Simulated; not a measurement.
Values are calculated unless marked as measured or tabulated.
Species: Am36+. Configuration: [Xe] 4f3 6s2 (not the ground configuration). Level of theory: Dirac Kohn-Sham, PBE, spin-unpolarised, spherical densities, finite nucleus; open shells fill j = l - 1/2 first; Fermi nuclear charge, rms radius 5.9048 fm (a radial shooting solver on a logarithmic mesh with Libxc functionals).

Normalised radial functions P(r) = r R(r) (large component), r in bohr:

r	4d5/2	5s1/2	5p1/2
0.001362	0.0001	0.2428	0.0525
0.001787	0.0002	0.2800	0.0676
0.002346	0.0005	0.3170	0.0878
0.003079	0.0010	0.3494	0.1147
0.004009	0.0022	0.3705	0.1494
0.005263	0.0046	0.3725	0.1963
0.006908	0.0097	0.3425	0.2568
0.009067	0.0201	0.2669	0.3311
0.01181	0.0399	0.1391	0.4131
0.0155	0.0788	-0.0494	0.4958
0.02034	0.1503	-0.2739	0.5513
0.0267	0.2737	-0.4760	0.5371
0.03505	0.4691	-0.5570	0.3998
0.04563	0.7322	-0.4161	0.1139
0.0599	1.0380	-0.0080	-0.3038
0.07862	1.2537	0.5170	-0.6795
0.1032	1.1629	0.7810	-0.7230
0.1344	0.5870	0.4253	-0.2405
0.1764	-0.4753	-0.4716	0.6013
0.2315	-1.5646	-1.0749	1.0586
0.3039	-2.0221	-0.5075	0.4457
0.3989	-1.6075	0.8961	-0.8885
0.5194	-0.8270	1.7001	-1.6679
0.6817	-0.2469	1.2929	-1.3114
0.8948	-0.0381	0.4809	-0.5175
1.175	-0.0025	0.0817	-0.0957
1.529	-0.0001	0.0059	-0.0077
2.007	0.0000	0.0001	-0.0002
2.635	0.0000	0.0000	0.0000

4d5/2: eigenvalue -2139.4 eV, 1 radial node at r = 0.158 bohr, <r> = 0.318 bohr, 90 % of the charge inside 0.466 bohr. 5s1/2: eigenvalue -1455.7 eV, 4 radial nodes at r = 0.0145, 0.0602, 0.154, 0.337 bohr, <r> = 0.537 bohr, 90 % of the charge inside 0.747 bohr. 5p1/2: eigenvalue -1379.5 eV, 3 radial nodes at r = 0.0494, 0.146, 0.334 bohr, <r> = 0.542 bohr, 90 % of the charge inside 0.759 bohr.

Time and hardware: the calculation behind this took 0.14 s on one thread (processor not recorded).
